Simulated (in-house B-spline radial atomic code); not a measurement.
Radial electron density of neutral neptunium, [Rn] 5f4 6d1 7s2. Method: scalar-relativistic (X2C) PBE, spin-polarised, spherical fractional occupations, Fermi nucleus of rms radius 5.74355 fm. Calculated with a radial B-spline atomic code at the basis-set limit.

One-electron X2C: radii and densities carry no picture-change correction, so inner-shell <1/r> comes out high (for 1s by about 2 % at Z = 33, 5 % at 54, 10 % at 75, 30 % at 118) and <r> low.

Columns: r (bohr), 4πr²n(r) (electrons per bohr), bar.

```
0.000215    6.783 ##
0.000272    9.088 ##
0.000345    12.11 ###
0.000437    15.97 ####
0.000554    20.95 #####
0.000702    27.27 #######
0.000889    35.17 ########
 0.00113     45.1 ###########
 0.00143    56.88 ##############
 0.00181    70.72 #################
 0.00229    86.28 #####################
  0.0029    102.9 #########################
 0.00368    119.4 #############################
 0.00466    133.4 ################################
  0.0059    142.5 ##################################
 0.00747    144.5 ###################################
 0.00947    138.8 #################################
   0.012    127.9 ###############################
  0.0152    118.6 #############################
  0.0192    120.1 #############################
  0.0244      138 #################################
  0.0309    165.4 ########################################
  0.0391    183.1 ############################################
  0.0496    174.4 ##########################################
  0.0628    150.5 ####################################
  0.0796    145.9 ###################################
   0.101    168.7 #########################################
   0.128    172.3 #########################################
   0.162    133.5 ################################
   0.205    107.8 ##########################
    0.26    123.6 ##############################
   0.329    118.7 #############################
   0.417    74.63 ##################
   0.528    45.66 ###########
   0.669    39.82 ##########
   0.847    30.38 #######
    1.07    18.78 #####
    1.36     12.4 ###
    1.72    8.243 ##
    2.18    4.379 #
    2.76    2.088 #
     3.5    1.156 
    4.44   0.6582 
    5.62   0.2827 
    7.12  0.07931 
    9.02  0.01341 
    11.4 0.001243 
    14.5 5.201e-05
```

On this grid the curve has 4 maxima, near 0.00747, 0.0391, 0.128, 0.26 bohr.

The 5f up radial function P(r) = rR(r), positive near the nucleus:

```tsv
r (bohr)	P
0.0192	0.001328
0.0309	0.006511
0.0496	0.02794
0.0796	0.09875
0.128	0.261
0.205	0.4353
0.329	0.3009
0.528	-0.3062
0.847	-0.8506
1.36	-0.804
2.18	-0.4344
3.5	-0.1497
5.62	-0.03195
9.02	-0.003206
```

Run time: the run behind this needed 0.53 s of wall time on one thread (processor not recorded).
